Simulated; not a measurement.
Values are calculated unless marked as measured or tabulated.
Valence configurations of Bh (all share [Rn]). Code: a radial shooting solver on a logarithmic mesh with Libxc functionals. Model: scalar-relativistic Kohn-Sham, PBE, spin-polarised, spherical densities, finite nucleus; open shells are filled with parallel spins first (spin-orbit coupling, left out, can overturn this in heavy ions); Fermi nuclear charge, rms radius 5.97 fm (estimated from 0.836 A^(1/3) + 0.57 fm). Energies are relative to 5f14 6d5 7s2; eigenvalues in eV for spin up.

| valence | E (eV) | moment (Bohr magnetons) | e(5f) | e(6d) | e(7p) | e(7s) |
|---|---|---|---|---|---|---|
| 5f14 6d5 7s2 | 0.000 | 5 | -35.999 | -5.297 | - | -8.004 |
| 5f13 6d6 7s2 | 35.022 | 5 | -42.105 | -6.121 | - | -8.143 |
| 5f12 6d7 7s2 | 74.251 | 5 | -48.181 | -6.864 | - | -8.198 |
| 5f14 6d5 7s1 7p1 | 4.150 | 7 | -37.845 | -7.096 | -2.412 | -9.595 |
| 5f12.5 6d6 7s2 7p0.5 | 55.826 | 6 | -47.008 | -8.061 | -1.970 | -9.358 |
| 5f13 6d5 7s2 7p1 | 37.995 | 7 | -45.678 | -9.057 | -2.559 | -10.325 |
| 5f14 6d4 7s2 7p1 | 4.588 | 5 | -39.618 | -7.821 | -2.530 | -9.901 |
| 5f14 6d2 7s2 7p3 | 17.912 | 5 | -46.822 | -12.439 | -4.433 | -13.159 |
| 5f14 6d5 7p2 | 11.519 | 7 | -39.725 | -8.597 | -3.199 | - |
| 5f13.5 6d4.5 7s2 7p1 | 20.798 | 6 | -42.643 | -8.443 | -2.546 | -10.121 |

NIST lists [Rn] 5f14 6d5 7s2 as the ground configuration; this level of theory agrees among the configurations tried. The energies are those of spherical high-spin densities, not of single terms.

Cost: 10 timed runs behind this took 0.52 to 0.61 s of wall time each (median 0.55 s), on one thread (processor not recorded).
